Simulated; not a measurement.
Results of a calculation; reference values are marked as such.
Po10+, 74 electrons, occupied as [Xe] 4f14 5d6. Level of theory: non-relativistic Kohn-Sham, LB94 model potential, spin-polarised, spherical densities, point nucleus; open shells are filled with parallel spins first (spin-orbit coupling, left out, can overturn this in heavy ions); relativity is left out, which matters for an element this heavy (a radial shooting solver on a logarithmic mesh with Libxc functionals).

Normalised radial functions P(r) = r R(r), r in bohr:

```
   r/bohr * 5d up (the largest magnitude, 1.1, reaches the edge; | marks zero)
 0.002048                             *
 0.002688                             *
 0.003556                             *
 0.004668                             *
 0.006127                             *
 0.008042                             *
  0.01064                             *
  0.01397                             *
  0.01833                             |*
  0.02406                             |*
  0.03184                             | *
  0.04179                             |   *
  0.05485                             |     *
    0.072                             |        *
  0.09526                             |         *
    0.125                             |        *
   0.1641                             |  *
   0.2154                      *      |
    0.285               *             |
   0.3741                *            |
   0.4911                            *|
   0.6446                             |               *
   0.8529                             |                          *
    1.119                             |                         *
    1.469                             |                *
    1.929                             |      *
    2.552                             |*
     3.35                             *
```

5d up: eigenvalue -194.19 eV, 2 radial nodes at r = 0.179, 0.498 bohr, <r> = 1.05 bohr, 90 % of the charge inside 1.51 bohr.

Run time: the run behind this needed 0.17 s of wall time on one thread (processor not recorded).
